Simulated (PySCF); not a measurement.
C5H2F3O (doublet state).
Atom-mapped SMILES: `[OH:1][C:2]1[CH:3]=[C:4]1[C:5]([F:6])=[C:7]([F:8])[F:9]` (hydrogens: H10 on O1; H11 on C3)

Cartesian coordinates in Å at the GFN2-xTB level; atoms count from 1:
```xyz
11
C5H2F3O angstrom
O     -1.7476    0.1578    2.4113
C     -1.0342   -0.3777    1.4645
C     -0.5889   -1.4694    0.8345
C     -0.1614   -0.1544    0.3566
C      0.5203    0.6806   -0.4680
F      0.3922    2.0217   -0.2337
C      1.3256    0.3233   -1.5301
F      1.9864    1.1682   -2.3184
F      1.5401   -0.9541   -1.8655
H     -1.6970    1.1258    2.3971
H     -0.5300   -2.5192    0.7107
```

The hyperfine couplings belong to this conformer and change with its torsions.

Computed with UKS B3LYP, pcH-1 on C F H O, non-relativistic, mean-field spin-orbit, GIAO (PySCF). Isolated species at its GFN2-xTB geometry (one conformer only). The geometry wasn't refined by DFT: couplings that depend on bond lengths, twists or pyramidal angles can differ widely from those at the functional's own minimum. The SCF solution wasn't tested for stability. ⟨S²⟩ is 0.776 where a pure state has 0.75.

Largest spin populations (Mulliken): C7 (+0.54), C4 (+0.42), C3 (+0.27) and C5 (-0.18). Three atoms exceed +0.15. The angles at C7 add up to 360.0°, so it is planar.

Q: Find Q in a(H) = Q·ρ(C) for the protons on the planar carbons that carry spin.

A: 
```csv
H,C,ρ(C),a(H) (G),a/ρ (G)
H11,C3,+0.270,-8.96,-33.2
```

One proton gives one ratio, Q = -33.2 G, and no test of linearity. In every row coupling and population have opposite signs.

Couplings in gauss use g_iso = 2.0032.

The SMILES draws the unpaired electron on C2; the largest computed Mulliken spin population is on C7 (0.54 against -0.08).

Cost: the PySCF run behind this (11 atoms in its input) needed 55 s on one thread of Arm Neoverse V1, with a peak memory of 0.91 GiB. The host was shared with other jobs, which can slow a run.
